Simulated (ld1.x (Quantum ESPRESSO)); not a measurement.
## How hard is this Ca (Z = 20) ultrasoft potential?

- Element: Ca
- Generator: ld1.x (Quantum ESPRESSO) 7.5
- Type: ultrasoft
- Functional: PBE
- Relativity: scalar-relativistic
- Frozen core: [Ne]
- Valence charge: 10
- Reference configuration: 3s2 3p6 3d0.5 4s1.5 4p0
- Partial waves: 3s (bound): rcut 1.80, rcutus 2.35 bohr; 4s (bound): rcut 1.80, rcutus 2.35 bohr; 3p (bound): rcut 1.75, rcutus 2.05 bohr; 4p (bound, empty): rcut 1.75, rcutus 2.05 bohr; 3d (bound): rcut 3.20, rcutus 3.55 bohr; 3d channel at 0.55 Ry: rcut 3.20, rcutus 3.55 bohr
- Local potential: all-electron potential smoothed inside 2.75 bohr (lloc = -2)
- Core correction: Bessel-smoothed model core inside 1.40 bohr
- Augmentation charge: PSQ, inside the norm-conserving radii

The pseudo-atom Hamiltonian at the reference potential is diagonalised in spherical Bessel functions j_l(qr) that vanish at 20 bohr, with q² up to the cutoff. All-electron valence levels (Ry): 3s -3.3514, 4s -0.2527, 3p -1.9556, 4p -0.0918, 3d -0.0812.

Question: How do the lowest levels (Ry) of each channel move with the cutoff, and are there ghosts?

Answer:

| cutoff (Ry) | s #1 | s #2 | p #1 | p #2 | p #3 | d #1 | f #1 | f #2 | Σ f·Δε (mRy) |
| --- | --- | --- | --- | --- | --- | --- | --- | --- | --- |
| 8 | -3.3477 | -0.2144 | -1.8550 | -0.0731 | 0.0475 | -0.0811 | 0.0902 | 0.2054 | 668.2 |
| 10 | -3.3507 | -0.2256 | -1.9113 | -0.0766 | 0.0460 | -0.0812 | 0.0902 | 0.2054 | 307.7 |
| 12 | -3.3511 | -0.2381 | -1.9378 | -0.0791 | 0.0449 | -0.0812 | 0.0902 | 0.2054 | 129.1 |
| 15 | -3.3511 | -0.2477 | -1.9521 | -0.0823 | 0.0436 | -0.0812 | 0.0902 | 0.2054 | 28.7 |
| 18 | -3.3513 | -0.2522 | -1.9546 | -0.0846 | 0.0427 | -0.0812 | 0.0902 | 0.2054 | 6.3 |
| 21 | -3.3514 | -0.2524 | -1.9552 | -0.0872 | 0.0416 | -0.0812 | 0.0902 | 0.2054 | 2.8 |
| 25 | -3.3514 | -0.2524 | -1.9552 | -0.0905 | 0.0403 | -0.0812 | 0.0902 | 0.2054 | 2.4 |
| 30 | -3.3514 | -0.2526 | -1.9554 | -0.0916 | 0.0399 | -0.0812 | 0.0902 | 0.2054 | 0.9 |
| 35 | -3.3514 | -0.2526 | -1.9555 | -0.0916 | 0.0399 | -0.0812 | 0.0902 | 0.2054 | 0.3 |
| 40 | -3.3514 | -0.2526 | -1.9555 | -0.0916 | 0.0398 | -0.0812 | 0.0902 | 0.2054 | 0.3 |
| 400 | -3.3514 | -0.2527 | -1.9556 | -0.0917 | 0.0398 | -0.0812 | 0.0902 | 0.2054 | 0.0 |

Result: no extra level below or beside the all-electron valence levels (s, p, d, f tested); 10 mRy is reached at 18 Ry and 1 mRy at 30 Ry.

Test run stopped at test 6 of 7 (negative rho), 1 before it not solved.

Timing: the run behind this took 1.5 s of wall time on one thread (processor not recorded).
